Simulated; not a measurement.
Input (RI-MP2/cc-pVQZ): A basis named .json is the Basis Set Exchange file of that set.

Input:
```yaml
crystal:
  periodic: [false, false, false]
  atoms:
    - {symbol: C, position_ang: [1.99228854, -0.09195119, 0.96234920]}
    - {symbol: C, position_ang: [1.20687628, 0.90190802, 0.07780046]}
    - {symbol: C, position_ang: [0.59290912, 0.29688880, -1.14953253]}
    - {symbol: C, position_ang: [-0.59052611, -0.44122386, -1.19928913]}
    - {symbol: C, position_ang: [-1.62455388, -0.69215885, -0.30636901]}
    - {symbol: C, position_ang: [-1.80338762, -0.04881995, 1.03810323]}
    - {symbol: H, position_ang: [2.41902068, 0.39015500, 1.85637337]}
    - {symbol: H, position_ang: [1.33321412, -0.89946778, 1.28829746]}
    - {symbol: H, position_ang: [2.80880695, -0.54655131, 0.39190038]}
    - {symbol: H, position_ang: [0.44778507, 1.37126697, 0.71365969]}
    - {symbol: H, position_ang: [1.89840883, 1.71056566, -0.20469185]}
    - {symbol: H, position_ang: [1.25260245, 0.22428938, -2.01146973]}
    - {symbol: H, position_ang: [-0.74060625, -0.93097859, -2.16595813]}
    - {symbol: H, position_ang: [-2.47478457, -1.25590076, -0.67793171]}
    - {symbol: H, position_ang: [-0.92694938, -0.14834787, 1.69873815]}
    - {symbol: H, position_ang: [-2.01165158, 1.03805621, 0.99895573]}
    - {symbol: H, position_ang: [-2.64748429, -0.50094495, 1.57375317]}
basis:
  gaussian:
    orbitals: cc-pVQZ
    fitting: {mean_field: def2-universal-jkfit, correlation: cc-pVQZ-RIFIT.json}
total_charge: -1
magnetization: {spin_polarized: false}
correlation: {method: mp2, electrons: outside_noble_gas}
```

End of the output:

```
WARN dft: RAYON_NUM_THREADS=12 ignored (pool sized by the plan → 12); use --threads N
Functional definition: HF
integrals: 1.67 GiB planned
648 factors; integrals over basis functions are off by at most 4.0e0 eV
1.59 GiB of device memory are held for the factors and their scratch space
mean field: 3.61 GiB planned
mean field evaluation 1: about -6352.8638 eV, gradient 3.5e1 eV
mean field evaluation 2: about -6356.3372 eV, gradient 1.4e1 eV
mean field evaluation 4: about -6356.9334 eV, gradient 7.6e-1 eV
mean field evaluation 8: about -6350.2876 eV, gradient 1.2e1 eV
mean field -6356.93736369 eV, -233.6131392287 hartree, gradient 1.4e-6 eV, S^2 0.000000; 1 other end points of the search recorded, 0 dependent functions left out
6 core orbitals not correlated
1397 factors; their error is unknown
reference -6356.93736369 eV, -233.6131392287 hartree; 18, 18 occupied and 636, 636 virtual orbitals, 1397 factors
second order -30.54183163 eV of doubles, -0.00000000 eV of singles
Total energy: -6387.47919532 eV, -234.7355308390 hartree
```
